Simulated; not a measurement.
Results of a calculation; reference values are marked as such.
The uranium ion U62+, 30 electrons, occupied as [Ar] 3d10 4s2. Level of theory: Dirac Kohn-Sham, relativistic LDA (MacDonald-Vosko exchange, VWN5 correlation), spin-unpolarised, spherical densities, finite nucleus; Fermi nuclear charge, rms radius 5.8571 fm (a radial shooting solver on a logarithmic mesh with Libxc functionals).

Radial electron density D(r) = 4 pi r^2 rho(r):

r (bohr),D(r) (e/bohr)
0.0007777,16.14
0.0009808,22.03
0.001247,30.05
0.001572,40.01
0.001999,52.88
0.002521,67.84
0.003179,84.86
0.004042,103.5
0.005097,120.5
0.006428,133.9
0.008171,140.9
0.01031,139.4
0.013,131.5
0.01652,123.0
0.02083,123.5
0.02649,138.8
0.0334,161.1
0.04212,172.6
0.05355,159.4
0.06753,135.5
0.08517,131.0
0.1083,147.9
0.1365,142.9
0.1722,96.72
0.2189,44.62
0.2761,19.49
0.3509,7.988
0.4426,1.954
0.5582,0.1913
0.7096,0.005064

D(r) has 3 maxima, at r = 0.00878, 0.0421, 0.119 bohr, and minima at 0.0185, 0.0786 bohr, inside which lie 2.09, 11.05 electrons.

Timing: the run behind this took 0.08 s of wall time on one thread (processor not recorded).
